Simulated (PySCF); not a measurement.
Ligand series L-Cu-X. Isolated molecules, 0 K electronic values unless said otherwise. One relaxed conformer stands for each flexible species; it need not be the lowest. Multiplicities are imposed; where one is given, others were not computed.

The numbers are results of TPSSh-D3(BJ)/def2-TZVP // TPSS-D3(BJ)/def2-SVP run with PySCF 2.14.0, not measurements. All candidates: neutral, multiplicity 1. 

```
Quantity         Result
-------------  --------
HOMO           -4.70 eV
LUMO           -0.88 eV
HOMO–LUMO gap   3.82 eV
```

Problem. Which member has these values?
A. [Cu(H2O)(Cl)]
B. [Cu(H2O)(H)]
C. [Cu(NH3)(OH)]
D. [Cu(CNH)(OH)]

Solution. C, [Cu(NH3)(OH)]. The others give [Cu(CNH)(OH)]: -5.67 eV, -1.71 eV, 3.95 eV; [Cu(H2O)(Cl)]: -5.81 eV, -1.75 eV, 4.06 eV; [Cu(H2O)(H)]: -5.20 eV, -1.16 eV, 4.04 eV
